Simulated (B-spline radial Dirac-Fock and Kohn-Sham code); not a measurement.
Method: Dirac-Fock (average of configuration) total-energy differences with a finite nucleus, the Breit interaction including its frequency dependence, and self-energy and vacuum-polarisation corrections. Computed with a radial atomic solver. Free atoms and ions in their tabulated ground configurations, energies from the vacuum level.

Q: Order these levels by binding energy, lowest first.
A. Te 3s
B. Dy²⁺ 4s
C. Db⁵⁺ 4f5/2
D. Md⁷⁺ 4d5/2
E. Tl⁺ 4p3/2
F. Cd 3p1/2

A: B (438.8 eV), E (630.5 eV), F (661.8 eV), C (813.2 eV), A (1019.2 eV), D (1166.0 eV).

Q: Order these levels by binding energy, lowest first.
A. Pr³⁺ 3s
B. Bh 4d3/2
C. At 3d3/2
D. At⁷⁺ 3d3/2
E. Pb⁷⁺ 3d5/2
F. No⁶⁺ 4p1/2

A: B (1395.7 eV), A (1546.8 eV), F (1999.1 eV), E (2597.6 eV), C (2910.8 eV), D (3001.1 eV).

Q: Order these levels by binding energy, lowest first.
A. Ra 5p1/2
B. V⁺ 3s
C. Nb²⁺ 4s
D. Tl⁵⁺ 4f5/2
E. Sg⁵⁺ 6p3/2
F. Tl³⁺ 5s

A: B (85.75 eV), C (88.06 eV), E (94.72 eV), F (177.9 eV), D (196.2 eV), A (206.9 eV).

Q: Order these levels by binding energy, lowest first.
A. Lr⁺ 3p3/2
B. Xe⁺ 2p3/2
C. Ba⁶⁺ 2p1/2
D. Fl 3p1/2
E. Es⁶⁺ 3s
F. Db⁺ 3p1/2

A: B (4798.2 eV), C (5708.6 eV), A (5883.9 eV), E (7089.7 eV), F (8003.1 eV), D (10688.2 eV).

Q: Order these levels by binding energy, lowest first.
A. Nd²⁺ 4d3/2
B. Ra⁴⁺ 5d5/2
C. Er⁴⁺ 5p3/2
D. Eu 4d3/2
E. Pu⁺ 5d3/2
F. Au⁷⁺ 5p1/2

A: C (75.79 eV), B (113.1 eV), E (127.1 eV), A (142.4 eV), D (148.9 eV), F (187.8 eV).
